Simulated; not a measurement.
Reaction (isomerisation): `OC[O][GaH][F]` → `[OH][Ga]([OH])[CH2]F`

Gas-phase electronic energies from the program, PBE0-D4/def2-TZVP geometries. CCSD(T)/CBS is the MP2 limit (def2-TZVPP, def2-QZVPP) plus CCSD(T) − MP2 in def2-TZVPP, frozen cores. Functionals use def2-TZVPP. B3LYP here is the variant with VWN-RPA as its local correlation; programs differ in this. For Ga outer-core shells are correlated without core-valence functions, which leaves a few kJ/mol of doubt a bond. Scalar relativity is left out up to krypton. One conformer a species, not always the lowest. Close contacts that the SMILES don't draw, and that count in the energies: Ga···O 2.12 Å in `OC[O][GaH][F]`.

```
             level  ΔE (kcal/mol)  difference from CCSD(T)/CBS
            PBE-D4            6.4                         -0.4
         r2SCAN-D4            9.1                          2.3
           PBE0-D4            8.1                          1.3
          B3LYP-D4            6.8                          0.0
           ωB97X-V            9.5                          2.7
           ωB97M-V            8.8                          2.0
            B2PLYP            7.0                          0.2
               PBE            5.9                         -0.9
            r2SCAN            9.0                          2.2
              PBE0            7.8                          1.0
             B3LYP            6.0                         -0.8
     HF/def2-TZVPP           11.2                          4.4
    MP2/def2-TZVPP            7.8                          1.0
SCS-MP2/def2-TZVPP            8.4                          1.6
   CCSD/def2-TZVPP            8.7                          1.9
CCSD(T)/def2-TZVPP            8.8                          2.0
     HF/def2-QZVPP           11.2                          4.4
    MP2/def2-QZVPP            6.7                         -0.1
SCS-MP2/def2-QZVPP            7.3                          0.5
      HF/CBS(def2)           11.2                          4.4
     MP2/CBS(def2)            5.8                         -1.0
    CCSD/CBS(def2)            6.7                         -0.1
       CCSD(T)/CBS            6.8                            0
```

Largest T1 diagnostic among the species: 0.014.

The D4 term adds +0.8 kcal/mol with B3LYP and +0.4 kcal/mol with PBE0; it sums over pairs of atoms, weighted by their polarisabilities, and B3LYP, whose exchange is more repulsive, gets the larger term. From PBE to PBE0 (25 % exact exchange), in def2-TZVPP and without D4, ΔE moves by +1.9 kcal/mol. In def2-TZVPP, CCSD(T) changes the Hartree–Fock value by −2.4 kcal/mol (the triples alone add +0.1 kcal/mol) and MP2 changes it by −3.4 kcal/mol.

CCSD(T)/CBS has its own doubt, a few kJ/mol and more with outer-core shells, so smaller differences from it don't rank the levels.

Wall-clock times of runs on species here (9 atoms): PBE-D4/def2-TZVPP single point (2 runs), 1.9 to 2.2 s each; r2SCAN-D4/def2-TZVPP single point (2 runs), 3.8 s each; wB97X-V/def2-TZVPP single point (2 runs), 6.5 to 7 s each; wB97M-V/def2-TZVPP single point (2 runs), 9 to 9.5 s each; PBE0-D4/def2-TZVP relaxation (2 runs), 20 to 56 s each; PBE0-D4/def2-TZVP vibrational analysis, 2.2 min. They ran on 4 threads of Arm Neoverse V2 or Intel Xeon Platinum 8259CL. The hosts were shared, so the times are rough. The program was a development build.
